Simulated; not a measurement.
Reaction (formal exchange of groups at the Si–C bond): `C[SiH](S)CF` + `OC(O)F` → `C[SiH](O)S` + `OC(F)CF`

Gas-phase electronic energies from the program, PBE0-D4/def2-TZVP geometries. CCSD(T)/CBS adds triple-zeta CCSD(T) − MP2 to the extrapolated MP2 energy (def2 sets, frozen cores). DFT in def2-TZVPP. One conformer a species, not always the lowest.

CCSD(T)/CBS gives -32.2 kcal/mol.

Task: Another level gave -32.6 kcal/mol. Which?
A. SCS-MP2/def2-TZVPP
B. PBE0/def2-TZVPP
C. PBE-D4/def2-TZVPP
D. ωB97X-V/def2-TZVPP

Result: A. SCS-MP2/def2-TZVPP -32.6, PBE-D4 -28.5, ωB97X-V -30.8, PBE0 -29.7 kcal/mol.

Largest T1 diagnostic among the species: 0.011.

At CCSD(T), def2-SVP lies +4.8 kcal/mol from the extrapolated value and def2-TZVPP +0.7 kcal/mol. From BLYP to BHLYP (50 % exact exchange), in def2-TZVPP and without D4, ΔE moves by −2.1 kcal/mol.

CCSD(T)/CBS has its own doubt, a few kJ/mol and more with outer-core shells, so smaller differences from it don't rank the levels.

Wall times of runs on species here (7 to 12 atoms): PBE-D4/def2-TZVPP single point (4 runs), 1.8 to 3.2 s each; PBE0-D4/def2-TZVP vibrational analysis (4 runs), 60 s to 3.5 min each. They ran on 2 to 4 threads of Arm Neoverse V1 or Arm Neoverse V2. The hosts were shared, so the times are rough. The program was a development build.
